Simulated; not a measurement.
The numbers below are computed, except where a source is named.
Problem. Spin polarisation of the 5f13 shell in the mendelevium ion Md2+. Start: [Rn] 5f(up 6.5, down 6.5); electrons of 5f are moved from spin down to spin up, other shells keep equal spins. Code: a radial shooting solver on a logarithmic mesh with Libxc functionals. Model: non-relativistic Kohn-Sham, PBEsol, spin-polarised, spherical densities, point nucleus. Estimate the energy gained and the exchange splitting at a moment of 1 Bohr magnetons.

Solution. At moment 1 the spin-polarisation energy is -0.151 eV and the 5f exchange splitting 0.606 eV, that is 0.606 eV per Bohr magneton; E = -I m^2/4 would give I = 0.606 eV.

Run times: two timed runs behind this took 0.31 s of wall time each, on one thread (processor not recorded).
